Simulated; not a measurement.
These are the eigenvalues of the occupied orbitals of an atom or ion with whole-number occupations (hartree). Method: Dirac Kohn-Sham, SOGGA, spin-unpolarised, spherical densities, point nucleus; computed with a radial shooting solver on a logarithmic mesh with Libxc functionals.

orbital  eigenvalue
1s1/2     -5556.722
2s1/2     -1117.682
2p1/2     -1082.021
2p3/2     -843.1569
3s1/2     -323.7862
3p1/2     -307.7867
3p3/2     -251.0541
3d3/2     -227.1973
3d5/2     -216.4726
4s1/2     -118.2524
4p1/2     -110.8566
4p3/2     -94.95203
4d3/2     -83.66909
4d5/2     -80.83903
4f5/2     -66.06177
4f7/2     -65.24281
5s1/2     -57.07946
5p1/2     -53.79329
5p3/2     -48.49584

Which element is it, and in what charge state? The configuration may be excited. Open shells, if any, fill j = l - 1/2 first.

Answer. Z = 102, nobelium, charge +37: No37+ in [Kr] 4d10 4f14 5s2 5p3. The list shows which subshells hold electrons but not how many an open one holds; the 1s level, -5556.7 hartree, gives Z - s = 105.4 by -(Z - s)^2/2, which with screening and relativity narrows Z to a few neighbours, and the depths of the outer levels then fix element, charge and occupations together.

Run time: the calculation behind this needed 0.19 s of wall time on one thread (processor not recorded).
